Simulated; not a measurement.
The numbers below are computed, except where a source is named.
Species: Rn I. Configuration: [Rn] (the NIST ground configuration).

Level of theory: scalar-relativistic Kohn-Sham, LDA (Slater exchange, Perdew-Wang correlation), spin-polarised, spherical densities, finite nucleus; Fermi nuclear charge, rms radius 5.6915 fm (a radial shooting solver on a logarithmic mesh with Libxc functionals).

Energy parts (eV):
total: -640425.09
kinetic: 733616.69
electron-nucleus: -1606522.20
Hartree: 243564.01
exchange-correlation: -11083.60

Orbitals (lengths in bohr, moments of r in powers of bohr; <r^-3> diverges for s and p1/2):
orbital	occ.	eigenvalue (eV)	<r^4>	<r^-3>
1s	2	-98476.74	2.790e-07	-
2s	2	-17935.77	0.00003944	-
2p	6	-15222.29	0.00003378	35820
3s	2	-4398.617	0.001403	-
3p	6	-3630.984	0.001601	8460
3d	10	-2892.323	0.001229	994.8
4s	2	-1047.720	0.02967	-
4p	6	-796.1989	0.04025	2141
4d	10	-519.1960	0.05240	225.6
4f	14	-217.0582	0.07194	48.01
5s	2	-201.6245	0.6198	-
5p	6	-127.8739	1.058	449.5
5d	10	-46.4060	2.823	34.65
6s	2	-22.1387	22.82	-
6p	6	-7.8932	81.85	47.97
7s	0	-0.7423	4073	-

The highest occupied level is 6p at -7.893 eV. The density falls to 0.001 e/bohr^3 at r = 4.57 bohr. Summed over all electrons, <r^2> = 76.13 bohr^2, which gives a Langevin (diamagnetic) susceptibility term of -60.3 x 10^-6 cm^3/mol.

The run behind this took 8.8 s on one thread (processor not recorded).
